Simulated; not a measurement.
Rn2+, configuration [Hg] 6p3 6d1 (not the ground configuration).

Method: scalar-relativistic Kohn-Sham, PBEsol, spin-unpolarised, spherical densities, point nucleus; computed with a radial shooting solver on a logarithmic mesh with Libxc functionals.

Energy parts (hartree):
part                       energy
total                 -23548.8189
kinetic                27025.1658
electron-nucleus      -59041.3676
Hartree                 8880.1094
exchange-correlation    -412.7264

Orbitals (lengths in bohr, moments of r in powers of bohr; r(max) is where P^2 peaks; r(90%) holds 90 % of the orbital's charge):
| orbital | occ. | eigenvalue (hartree) | r(90%) | r(max) |
|---|---|---|---|---|
| 1s | 2 | -3625.076 | 0.0277 | 0.009118 |
| 2s | 2 | -660.8146 | 0.0985 | 0.05340 |
| 2p | 6 | -560.2869 | 0.0948 | 0.04491 |
| 3s | 2 | -162.7003 | 0.239 | 0.1507 |
| 3p | 6 | -134.2897 | 0.248 | 0.1519 |
| 3d | 10 | -107.1240 | 0.233 | 0.1239 |
| 4s | 2 | -39.42085 | 0.510 | 0.3374 |
| 4p | 6 | -30.12241 | 0.552 | 0.3578 |
| 4d | 10 | -19.92771 | 0.592 | 0.3622 |
| 4f | 14 | -8.81360 | 0.639 | 0.3206 |
| 5s | 2 | -8.25505 | 1.09 | 0.7192 |
| 5p | 6 | -5.53725 | 1.25 | 0.8004 |
| 5d | 10 | -2.53577 | 1.58 | 0.9343 |
| 6s | 2 | -1.57847 | 2.55 | 1.618 |
| 6p | 3 | -0.98981 | 3.18 | 1.959 |
| 6d | 1 | -0.43621 | 4.94 | 2.870 |

The highest occupied level is 6d at -11.870 eV. The density falls to 0.001 e/bohr^3 at r = 4.38 bohr. Summed over all electrons, <r^2> = 62.16 bohr^2, which gives a Langevin (diamagnetic) susceptibility term of -49.2 x 10^-6 cm^3/mol.

Run time: the run behind this took 0.25 s of wall time on one thread (processor not recorded).
